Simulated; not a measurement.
The protactinium ion Pa+, 90 electrons, occupied as [Rn] 5f2 7s2.

Method: Dirac Kohn-Sham, PBE, spin-unpolarised, spherical densities, point nucleus; open shells are shared between the two j in proportion to 2j + 1; computed with a radial shooting solver on a logarithmic mesh with Libxc functionals.

Energy parts (hartree):
total: -27301.8085
kinetic: 33309.9206
electron-nucleus: -70323.4147
Hartree: 10180.5981
exchange-correlation: -468.9125

Orbitals (lengths in bohr, moments of r in powers of bohr; <r^-3> diverges for s and p1/2; r(max) is where P^2 peaks):
| orbital | occ. | eigenvalue (hartree) | <r^-3> | <r^4> | r(max) |
|---|---|---|---|---|---|
| 1s1/2 | 2 | -4145.363 | - | 2.070e-07 | 0.008271 |
| 2s1/2 | 2 | -771.1365 | - | 0.00002828 | 0.04933 |
| 2p1/2 | 2 | -743.1245 | - | 0.00001625 | 0.03532 |
| 2p3/2 | 4 | -609.8128 | 33950 | 0.00003017 | 0.04413 |
| 3s1/2 | 2 | -194.0823 | - | 0.001007 | 0.1392 |
| 3p1/2 | 2 | -181.3997 | - | 0.0008569 | 0.1290 |
| 3p3/2 | 4 | -150.7720 | 8381 | 0.001346 | 0.1465 |
| 3d3/2 | 4 | -130.6928 | 1489 | 0.0008547 | 0.1128 |
| 3d5/2 | 6 | -124.4468 | 1153 | 0.0009731 | 0.1174 |
| 4s1/2 | 2 | -49.26747 | - | 0.02059 | 0.3101 |
| 4p1/2 | 2 | -43.58125 | - | 0.02107 | 0.3062 |
| 4p3/2 | 4 | -35.64246 | 2195 | 0.03182 | 0.3404 |
| 4d3/2 | 4 | -26.58690 | 364.8 | 0.03371 | 0.3284 |
| 4d5/2 | 6 | -25.12344 | 275.1 | 0.03781 | 0.3383 |
| 4f5/2 | 6 | -13.23521 | 67.24 | 0.04149 | 0.2888 |
| 4f7/2 | 8 | -12.85800 | 63.01 | 0.04389 | 0.2931 |
| 5s1/2 | 2 | -11.04224 | - | 0.3812 | 0.6472 |
| 5p1/2 | 2 | -8.86052 | - | 0.4629 | 0.6672 |
| 5p3/2 | 4 | -7.01449 | 508.4 | 0.7064 | 0.7390 |
| 5d3/2 | 4 | -3.83221 | 69.02 | 1.238 | 0.8027 |
| 5d5/2 | 6 | -3.56023 | 51.32 | 1.407 | 0.8265 |
| 5f5/2 | 0.857143 | -0.35948 | 5.027 | 19.93 | 1.102 |
| 5f7/2 | 1.14286 | -0.33302 | 4.560 | 23.19 | 1.125 |
| 6s1/2 | 2 | -1.93659 | - | 9.274 | 1.386 |
| 6p1/2 | 2 | -1.31211 | - | 15.18 | 1.516 |
| 6p3/2 | 4 | -1.00856 | 80.63 | 25.54 | 1.706 |
| 7s1/2 | 2 | -0.35771 | - | 363.1 | 3.374 |

The highest occupied level is 5f7/2 at -9.062 eV. Summed over all electrons, <r^2> = 85.38 bohr^2, which gives a Langevin (diamagnetic) susceptibility term of -67.6 x 10^-6 cm^3/mol. For comparison, the ionisation energy in NIST's Atomic Spectra Database is 11.9 eV (semi-empirical). In exact Kohn-Sham theory the highest level is minus the ionisation energy, but local and semilocal functionals leave it too shallow, through self-interaction and a potential that decays too fast; potentials with the right tail come closer. The density falls to 0.001 e/bohr^3 at r = 5.03 bohr.

Beside tabulated values, note that spin-unpolarised runs miss the spin-polarisation part of the exchange energy of open shells.

The run behind this took 0.25 s on one thread (processor not recorded).
